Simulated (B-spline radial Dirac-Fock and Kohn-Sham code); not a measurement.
# X-ray form factors of plutonium in several charge states

Model: relativistic Hartree-Fock (Dirac-Fock) wave functions, averaged over the configuration. Program: a radial atomic solver.

Configurations: Pu [Rn] 5f6 7s2; Pu⁺ [Rn] 5f6 7s1; Pu⁴⁺ [Rn] 5f4; Pu⁵⁺ [Rn] 5f3. The first column is f₀ of Pu, the others are differences from it.

```
s (Å⁻¹)      Pu   Δ Pu⁺  Δ Pu⁴⁺  Δ Pu⁵⁺
      0  94.000  -1.000  -4.000  -5.000
   0.05  92.268  -0.589  -3.119  -4.056
    0.1  88.395  -0.064  -1.649  -2.419
   0.15  83.925  +0.078  -0.737  -1.292
    0.2  79.298  +0.051  -0.324  -0.674
   0.25  74.714  +0.014  -0.145  -0.338
    0.3  70.366  -0.005  -0.068  -0.160
   0.35  66.375  -0.010  -0.034  -0.070
    0.4  62.764  -0.008  -0.013  -0.021
   0.45  59.501  -0.004  +0.007  +0.015
    0.5  56.536   0.000  +0.028  +0.047
    0.6  51.306  +0.002  +0.060  +0.096
    0.7  46.803  +0.001  +0.065  +0.105
    0.8  42.888   0.000  +0.044  +0.075
    0.9  39.471  -0.001  +0.014  +0.028
      1  36.467  -0.001  -0.011  -0.014
    1.1  33.792  -0.001  -0.025  -0.040
    1.2  31.376   0.000  -0.029  -0.049
    1.4  27.138  +0.001  -0.019  -0.034
    1.6  23.563  +0.001  -0.004  -0.009
```

Values without a named source are computed, but for edge energies of neutral atoms, which are taken from tables.
